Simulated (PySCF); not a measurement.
C4H12AlN.
SMILES with atom numbers: `[NH3+:1][AlH2-:2][CH:3]1[CH2:4][CH2:5][CH2:6]1` (hydrogens: H7, H8, H9 on N1; H10, H11 on Al2; H12 on C3; H13, H14 on C4; H15, H16 on C5; H17, H18 on C6)

All values: PBE0/pcSseg-1 and wB97X-D/def2-SVPD (PySCF, non-relativistic), on one gas-phase PBE0-D3(BJ)/def2-SVP geometry that isn't relaxed in the solvent. The solvent is an IEF-PCM continuum (Bondi radii, 1.10 Å for H, scaled by 1.2). The model holds no explicit solvent molecules, cavitation or dispersion.

Gas phase at PBE0/pcSseg-1: HOMO -6.51 eV, LUMO -0.05 eV, dipole 5.58 D.

**Question.** What does the continuum do to the energy, the frontier levels and the dipole at PBE0/pcSseg-1 in chloroform and acetonitrile?

**Answer.** 
```
     solvent      ε  E(solvent) − E(gas) (kcal/mol)  polarisation term (kcal/mol)  distortion of the solute (kcal/mol)  HOMO (eV)  LUMO (eV)  dipole (D)
  chloroform  4.711                           -9.64                        -10.76                                 1.12      -6.62       0.49        6.45
acetonitrile  35.69                          -12.94                        -15.02                                 2.08      -6.66       0.54        6.79
```

The polarisation term is half the interaction of the solute with the surface charges that it induces; the rest is the cost of distorting the solute's density. The sum is the electrostatic part of solvation alone. From chloroform to acetonitrile the lowering changes by a factor 1.34, Onsager's factor (ε − 1)/(2ε + 1) by 1.35 and ε itself by 7.6.

**Question.** Which radius a makes the point-dipole formula ΔE = −[(ε − 1)/(2ε + 1)]·μ²/a³ give the value in acetonitrile, with the gas-phase dipole?

**Answer.** μ = 2.195 au and |ΔE| = 0.02062 Eh give a = 2.55 Å; the farthest nucleus lies 3.72 Å from the centroid of the nuclei, so such a sphere wouldn't even hold the nuclei. The formula assumes a rigid point dipole at the centre of a sphere.

**Question.** Which Hirshfeld charges (PBE0/pcSseg-1) respond most in acetonitrile (means over atoms taken as equivalent)?

**Answer.** 
```tsv
atoms	environment	gas (e)	solvent (e)	change
H10/H11	Al–H hydrogen	-0.208	-0.234	-0.026
H7/H8/H9	N–H hydrogen	+0.159	+0.173	+0.014
H12	methine hydrogen	+0.005	+0.016	+0.011
Al2	aluminium bonded to C, N and 2 H	+0.332	+0.339	+0.007
N1	nitrogen bonded to Al and 3 H	-0.155	-0.150	+0.005
C3	four-membered-ring carbon	-0.181	-0.177	+0.004
H14/H18	methylene hydrogen	+0.025	+0.021	-0.004
C5	four-membered-ring carbon	-0.072	-0.076	-0.004
```

**Question.** How do the nuclear quadrupole coupling constants eQVzz/h respond in acetonitrile?

**Answer.** 
| nucleus | Q (barn) | gas (MHz) | solvent (MHz) | η gas | η solvent |
| --- | --- | --- | --- | --- | --- |
| 14N at N1 | 0.02044 | -3.25 | -2.85 | 0.00 | 0.00 |
| 27Al at Al2 | 0.1466 | 30.27 | 25.54 | 0.06 | 0.19 |

Gas phase at wB97X-D/def2-SVPD: HOMO -8.35 eV, LUMO 1.13 eV, dipole 5.43 D.

**Question.** What does the continuum do to the energy, the frontier levels and the dipole at wB97X-D/def2-SVPD in chloroform and acetonitrile?

**Answer.** 
| solvent | ε | E(solvent) − E(gas) (kcal/mol) | polarisation term (kcal/mol) | distortion of the solute (kcal/mol) | HOMO (eV) | LUMO (eV) | dipole (D) |
| --- | --- | --- | --- | --- | --- | --- | --- |
| chloroform | 4.711 | -9.74 | -11.02 | 1.28 | -8.44 | 1.69 | 6.44 |
| acetonitrile | 35.69 | -13.15 | -15.57 | 2.42 | -8.48 | 1.81 | 6.85 |

The atom shares or the degeneracy of the LUMO differ from the gas phase in chloroform and acetonitrile, so that column needn't follow one orbital.

**Question.** How does the static polarisability (wB97X-D/def2-SVPD, frozen core, with the continuum's full static response) change?

**Answer.** 
```
      medium  isotropic (au)  principal values (au)  ⟨r²⟩ of the electrons (bohr²)
         gas            87.7       80.9, 84.1, 98.0                          980.7
  chloroform           109.1    102.8, 108.0, 116.6                          980.2
acetonitrile           120.1    114.9, 120.9, 124.6                          980.1
```

The isotropic value in acetonitrile is 1.37 times the gas-phase one; no cavity-field correction is applied. ⟨r²⟩ is taken about the centre of nuclear charge.

The run took about 40 s of CPU time (one thread, shared machine). This is the whole shielding run at PBE0/pcSseg-1 in acetonitrile, SCF included.

Shape of the structure used: `[NH3+:1][AlH2-:2][CH:3]1[CH2:4][CH2:5][CH2:6]1`: N1–Al2–C3–C4 -132°.

The pairwise dispersion term of wB97X-D wasn't added to the energies; at a given geometry it leaves orbitals and properties as they are.
